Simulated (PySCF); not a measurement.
**Atomic charges against the basis set**

Compound: C3H7FOSi.
Numbering: `[O:1]=[C:2]([SiH3:3])[CH2:4][CH2:5][F:6]` (hydrogens: H7, H8, H9 on Si3; H10, H11 on C4; H12, H13 on C5)

PBE0 throughout (PySCF), one geometry, spherical d and f functions. Isolated species at its PBE0-D3(BJ)/def2-SVP geometry (one conformer only). Atoms taken as equivalent share a column and are averaged. The first 7 of 9 kinds of atom are listed.

Mulliken charges (e):

| basis | functions | O1 | C2 | Si3 | C4 | C5 | F6 | H7/H8/H9 |
| --- | --- | --- | --- | --- | --- | --- | --- | --- |
| STO-3G | 41 | -0.189 | +0.015 | +0.504 | -0.184 | -0.039 | -0.116 | -0.111 |
| 6-31G | 72 | -0.378 | +0.115 | +0.508 | -0.433 | +0.005 | -0.326 | -0.090 |
| pcSseg-0 | 72 | -0.437 | 0.000 | +0.522 | -0.618 | -0.024 | -0.373 | -0.037 |
| 6-31G* | 102 | -0.380 | +0.234 | +0.302 | -0.457 | +0.023 | -0.320 | -0.056 |
| cc-pVDZ | 123 | -0.205 | -0.010 | +0.221 | -0.080 | +0.185 | -0.230 | -0.036 |
| def2-SVP | 123 | -0.218 | -0.096 | +0.364 | -0.076 | +0.227 | -0.270 | -0.057 |
| aug-cc-pVDZ | 205 | -0.577 | +0.371 | -0.744 | +0.343 | +0.892 | -0.429 | +0.292 |
| 6-311+G(2d,p) | 212 | -0.355 | +0.255 | +0.381 | -0.454 | -0.128 | -0.225 | -0.043 |
| def2-TZVP | 234 | -0.268 | +0.098 | +0.128 | -0.179 | -0.004 | -0.224 | -0.010 |
| cc-pVTZ | 282 | -0.251 | +0.087 | +0.163 | -0.198 | +0.098 | -0.218 | -0.018 |
| IGLO-III | 289 | -0.392 | +0.153 | +0.711 | -0.263 | +0.006 | -0.268 | -0.154 |
| pcSseg-2 | 321 | -0.345 | +0.014 | +0.535 | -0.005 | +0.266 | -0.307 | -0.113 |

IAO charges (e):

```json
{"basis": "STO-3G", "functions": "41", "O1": "-0.177", "C2": "-0.031", "Si3": "+0.575", "C4": "-0.320", "C5": "-0.094", "F6": "-0.143", "H7/H8/H9": "-0.117"}
{"basis": "6-31G", "functions": "72", "O1": "-0.345", "C2": "+0.140", "Si3": "+0.379", "C4": "-0.334", "C5": "+0.008", "F6": "-0.304", "H7/H8/H9": "-0.063"}
{"basis": "pcSseg-0", "functions": "72", "O1": "-0.326", "C2": "+0.120", "Si3": "+0.367", "C4": "-0.344", "C5": "+0.012", "F6": "-0.297", "H7/H8/H9": "-0.058"}
{"basis": "6-31G*", "functions": "102", "O1": "-0.368", "C2": "+0.155", "Si3": "+0.500", "C4": "-0.327", "C5": "+0.048", "F6": "-0.312", "H7/H8/H9": "-0.099"}
{"basis": "cc-pVDZ", "functions": "123", "O1": "-0.363", "C2": "+0.157", "Si3": "+0.490", "C4": "-0.327", "C5": "+0.047", "F6": "-0.314", "H7/H8/H9": "-0.098"}
{"basis": "def2-SVP", "functions": "123", "O1": "-0.362", "C2": "+0.150", "Si3": "+0.511", "C4": "-0.322", "C5": "+0.052", "F6": "-0.315", "H7/H8/H9": "-0.103"}
{"basis": "aug-cc-pVDZ", "functions": "205", "O1": "-0.387", "C2": "+0.168", "Si3": "+0.492", "C4": "-0.330", "C5": "+0.044", "F6": "-0.327", "H7/H8/H9": "-0.095"}
{"basis": "6-311+G(2d,p)", "functions": "212", "O1": "-0.389", "C2": "+0.161", "Si3": "+0.525", "C4": "-0.332", "C5": "+0.043", "F6": "-0.328", "H7/H8/H9": "-0.103"}
{"basis": "def2-TZVP", "functions": "234", "O1": "-0.387", "C2": "+0.160", "Si3": "+0.533", "C4": "-0.333", "C5": "+0.047", "F6": "-0.327", "H7/H8/H9": "-0.106"}
{"basis": "cc-pVTZ", "functions": "282", "O1": "-0.383", "C2": "+0.162", "Si3": "+0.517", "C4": "-0.334", "C5": "+0.046", "F6": "-0.325", "H7/H8/H9": "-0.102"}
{"basis": "IGLO-III", "functions": "289", "O1": "-0.389", "C2": "+0.160", "Si3": "+0.533", "C4": "-0.333", "C5": "+0.044", "F6": "-0.328", "H7/H8/H9": "-0.105"}
{"basis": "pcSseg-2", "functions": "321", "O1": "-0.388", "C2": "+0.160", "Si3": "+0.531", "C4": "-0.333", "C5": "+0.046", "F6": "-0.327", "H7/H8/H9": "-0.105"}
```

Hirshfeld charges (e):

| basis | functions | O1 | C2 | Si3 | C4 | C5 | F6 | H7/H8/H9 |
| --- | --- | --- | --- | --- | --- | --- | --- | --- |
| STO-3G | 41 | -0.149 | +0.037 | +0.330 | -0.037 | +0.067 | -0.086 | -0.077 |
| 6-31G | 72 | -0.218 | +0.084 | +0.252 | -0.068 | +0.050 | -0.112 | -0.064 |
| pcSseg-0 | 72 | -0.208 | +0.084 | +0.280 | -0.076 | +0.045 | -0.109 | -0.067 |
| 6-31G* | 102 | -0.218 | +0.086 | +0.261 | -0.068 | +0.045 | -0.100 | -0.068 |
| cc-pVDZ | 123 | -0.203 | +0.083 | +0.275 | -0.084 | +0.034 | -0.086 | -0.072 |
| def2-SVP | 123 | -0.212 | +0.089 | +0.284 | -0.086 | +0.036 | -0.094 | -0.073 |
| aug-cc-pVDZ | 205 | -0.220 | +0.078 | +0.287 | -0.096 | +0.028 | -0.097 | -0.069 |
| 6-311+G(2d,p) | 212 | -0.223 | +0.075 | +0.293 | -0.092 | +0.033 | -0.101 | -0.070 |
| def2-TZVP | 234 | -0.220 | +0.079 | +0.286 | -0.092 | +0.030 | -0.097 | -0.070 |
| cc-pVTZ | 282 | -0.216 | +0.082 | +0.281 | -0.091 | +0.029 | -0.092 | -0.070 |
| IGLO-III | 289 | -0.222 | +0.080 | +0.287 | -0.097 | +0.027 | -0.098 | -0.067 |
| pcSseg-2 | 321 | -0.221 | +0.079 | +0.291 | -0.095 | +0.027 | -0.097 | -0.070 |

ESP-fitted charges (e):

```csv
basis,functions,O1,C2,Si3,C4,C5,F6,H7/H8/H9
STO-3G,41,-0.297,+0.314,+0.212,-0.163,+0.067,-0.137,-0.058
6-31G,72,-0.475,+0.481,+0.189,-0.204,+0.230,-0.291,-0.058
pcSseg-0,72,-0.460,+0.429,+0.239,-0.194,+0.255,-0.305,-0.065
6-31G*,102,-0.411,+0.400,+0.164,-0.158,+0.114,-0.219,-0.051
cc-pVDZ,123,-0.395,+0.394,+0.123,-0.162,+0.152,-0.231,-0.039
def2-SVP,123,-0.416,+0.409,+0.161,-0.167,+0.177,-0.245,-0.049
aug-cc-pVDZ,205,-0.455,+0.468,+0.143,-0.214,+0.118,-0.239,-0.044
"6-311+G(2d,p)",212,-0.452,+0.456,+0.141,-0.210,+0.115,-0.246,-0.041
def2-TZVP,234,-0.439,+0.440,+0.149,-0.199,+0.118,-0.236,-0.044
cc-pVTZ,282,-0.424,+0.418,+0.158,-0.183,+0.104,-0.227,-0.047
IGLO-III,289,-0.446,+0.446,+0.155,-0.206,+0.100,-0.236,-0.045
pcSseg-2,321,-0.458,+0.461,+0.172,-0.217,+0.128,-0.248,-0.050
```

Some averages cover members that differ in this geometry, most widely: H7/H8/H9, Mulliken in aug-cc-pVDZ +0.249 to +0.323; H7/H8/H9, ESP-fitted in pcSseg-0 -0.077 to -0.049 e.

Which scheme is steadiest as the basis changes?

Largest range over the bases for any column: Hirshfeld 0.08 e, ESP-fitted 0.19 e, IAO 0.21 e, Mulliken 1.45 e. Hirshfeld charges move least and Mulliken charges most, counted in e. Without the minimal STO-3G basis the ranges are Hirshfeld 0.04, ESP-fitted 0.15, IAO 0.17, Mulliken 1.45 e.

How much do the charges still move between the two largest bases, IGLO-III and pcSseg-2?

At most, over all atoms: Mulliken 0.260 e, IAO 0.003 e, Hirshfeld 0.003 e, ESP-fitted 0.028 e.

What do the same runs give for the total energy, the frontier levels and the dipole moment?

| basis | energy (Eh) | HOMO (eV) | LUMO (eV) | μ (D) |
| --- | --- | --- | --- | --- |
| STO-3G | -575.3927 | -3.63 | 2.61 | 1.29 |
| 6-31G | -582.4815 | -6.84 | -1.15 | 2.57 |
| pcSseg-0 | -581.5782 | -7.05 | -1.37 | 2.49 |
| 6-31G* | -582.5908 | -6.73 | -1.08 | 2.36 |
| cc-pVDZ | -582.6313 | -6.77 | -1.16 | 2.27 |
| def2-SVP | -582.3073 | -6.88 | -1.26 | 2.31 |
| aug-cc-pVDZ | -582.6562 | -7.00 | -1.48 | 2.40 |
| 6-311+G(2d,p) | -582.7195 | -7.04 | -1.52 | 2.42 |
| def2-TZVP | -582.7458 | -6.99 | -1.44 | 2.38 |
| cc-pVTZ | -582.7354 | -6.95 | -1.38 | 2.35 |
| IGLO-III | -582.7527 | -7.01 | -1.49 | 2.40 |
| pcSseg-2 | -582.7514 | -7.03 | -1.49 | 2.40 |

The dipole is fixed by the density alone, so its range of 1.28 D shows that the density itself changes with the basis, not only its division among atoms.

Run times: 12 timed runs behind this (inputs of 13 atoms) took 3.6 to 71 s of wall time each (median 22 s), on one thread of Arm Neoverse V1. For example: PBE0/STO-3G NMR shielding, 3.6 s; PBE0/6-31G NMR shielding, 7 s; PBE0/def2-SVP NMR shielding, 15 s; PBE0/6-311+G(2d,p) NMR shielding, 38 s; PBE0/IGLO-III NMR shielding, 45 s; PBE0/pcSseg-2 NMR shielding, 71 s. The times give a sense of scale, and aren't a controlled comparison. The hosts were shared with other jobs, which can slow a run.
